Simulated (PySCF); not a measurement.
# How methods differ on the ionisation energy of At⁴⁸⁺

At⁴⁸⁺ [Kr] 4d1 (2D) → At⁴⁹⁺ [Kr] (1S), as a difference of total energies. All numbers are calculated (PySCF 2.14, the spin-free X2C one-electron Hamiltonian (Gaussian nucleus), in an uncontracted even-tempered set (18 s from 5.9 bohr⁻², ratio 2.5; 14 p from 7.6 bohr⁻², ratio 2.5; 8 d from 7.6 bohr⁻², ratio 2.5; 4 f from 31 bohr⁻², ratio 2.7; 3 g from 47 bohr⁻², ratio 2.7)). Correlated levels: outer shells: [Ar] 3d10 frozen; virtual orbitals above 40 to 60 times the deepest correlated orbital energy dropped. The calculations carry no spin-orbit coupling.

| method | ionisation energy (eV) |
| --- | --- |
| UHF | 2552.7 |
| LDA | 2555.6 |
| r2SCAN | 2554.9 |
| MP2 (outer shells) | 2552.6 |
| SCS-MP2 (outer shells) | 2552.6 |

Estimate what PBE gives.

2555.9 eV, closest to LDA among the rows shown.

Estimate what PBE0 gives.

2555.5 eV, closest to LDA among the rows shown.

A first-order spin-orbit estimate (lowest level to lowest level, LS coupling) adds 23.660 eV.

Breit and QED terms and the two-electron picture change are absent.

First order in ζ underestimates the shift of j = l − 1/2 levels at high Z.

For comparison: 2576 ± 4 eV (theoretical estimate listed by NIST; NIST Atomic Spectra Database, ionization energies).
